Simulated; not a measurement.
Isolated molecules relaxed with PBE0-D4/def2-TZVP; ΔE leaves out vibrations. CCSD(T)/CBS adds triple-zeta CCSD(T) − MP2 to the extrapolated MP2 energy (def2 sets, frozen cores). Functionals use def2-TZVPP. B3LYP here is the variant with VWN-RPA as its local correlation; programs differ in this. Each species was taken in one conformer, which may not be the lowest.

Reaction (redistribution): `C=[C](N)[AlH2]` + `CSB(C)O` → `C[S][AlH2]` + `C=C(N)B(C)O`

`C=[C](N)[AlH2]`:

```xyz
10

C     1.165   -0.812   -0.050
C    -0.049   -0.230   -0.105
N    -1.190   -0.907   -0.485
Al   -0.030    1.666    0.336
H     1.325   -1.871   -0.257
H     2.045   -0.231    0.197
H    -2.076   -0.523   -0.210
H    -1.165   -1.915   -0.478
H    -1.396    2.477    0.434
H     1.371    2.346    0.620
```

`CSB(C)O`:

```xyz
12

C    -0.493    0.637   -1.731
S     0.823   -0.506   -1.257
B     0.671   -0.622    0.550
C    -0.409    0.150    1.380
O     1.550   -1.429    1.208
H    -1.470    0.248   -1.445
H    -0.455    0.734   -2.815
H    -0.340    1.617   -1.282
H    -0.334    1.231    1.232
H    -0.306   -0.058    2.447
H    -1.422   -0.131    1.074
H     2.185   -1.873    0.640
```

`C[S][AlH2]`:

```xyz
8

C    -0.218    0.127   -1.360
S    -0.975    0.810    0.150
Al    0.206   -0.103    1.722
H    -0.978   -0.423   -1.914
H     0.610   -0.541   -1.127
H     0.146    0.951   -1.972
H     1.374   -1.080    1.286
H    -0.165    0.258    3.215
```

`C=C(N)B(C)O`:

Z-matrix (Å, degrees):
```
C
B 1 1.568
H 1 1.097 2 109.8
H 1 1.091 2 112.2 3 119.2
H 1 1.094 2 112.2 3 -118.1
C 2 1.579 1 122.0 3 71.3
O 2 1.357 1 118.0 3 -108.3
N 6 1.382 2 116.8 1 -26.5
C 6 1.344 2 120.2 1 153.4
H 7 0.963 2 112.0 1 175.3
H 8 1.007 6 117.4 2 162.1
H 8 1.005 6 116.5 2 22.5
H 9 1.083 6 121.1 2 0.7
H 9 1.086 6 122.7 2 -177.2
```

```
             level  ΔE (kcal/mol)  difference from CCSD(T)/CBS
            PBE-D4          -11.9                          0.8
         r2SCAN-D4          -12.5                          0.2
           PBE0-D4          -12.4                          0.3
          B3LYP-D4          -12.3                          0.4
           ωB97X-V          -12.2                          0.5
           ωB97M-V          -12.4                          0.3
            B2PLYP          -12.4                          0.3
               PBE          -11.9                          0.8
            r2SCAN          -12.4                          0.3
              PBE0          -12.4                          0.3
             B3LYP          -12.5                          0.2
     HF/def2-TZVPP          -13.4                         -0.7
    MP2/def2-TZVPP          -12.1                          0.6
SCS-MP2/def2-TZVPP          -12.2                          0.5
   CCSD/def2-TZVPP          -12.8                         -0.1
CCSD(T)/def2-TZVPP          -12.6                          0.1
     HF/def2-QZVPP          -13.3                         -0.6
    MP2/def2-QZVPP          -12.1                          0.6
SCS-MP2/def2-QZVPP          -12.3                          0.4
      HF/CBS(def2)          -13.3                         -0.6
     MP2/CBS(def2)          -12.2                          0.5
    CCSD/CBS(def2)          -12.9                         -0.2
       CCSD(T)/CBS          -12.7                            0
```

Largest T1 diagnostic among the species: 0.013.

In def2-TZVPP, CCSD(T) changes the Hartree–Fock value by +0.8 kcal/mol (the triples alone add +0.2 kcal/mol) and MP2 changes it by +1.3 kcal/mol.

CCSD(T)/CBS has its own doubt, a few kJ/mol and more with outer-core shells, so smaller differences from it don't rank the levels.

Wall-clock times of runs on species here (8 to 14 atoms): PBE-D4/def2-TZVPP single point (4 runs), 1.6 to 3.5 s each; B3LYP-D4/def2-TZVPP single point (4 runs), 2.7 to 7 s each; wB97X-V/def2-TZVPP single point (4 runs), 4.8 to 11 s each; wB97M-V/def2-TZVPP single point (4 runs), 6.5 to 16 s each; MP2/def2-QZVPP single point (4 runs), 13 to 41 s each; PBE0-D4/def2-TZVP vibrational analysis (3 runs), 95 s to 3.2 min each. They ran on 2 to 4 threads of AMD EPYC 7R13 or Arm Neoverse V1 (where recorded). Some hosts were shared, so the times are rough. The program was a development build.
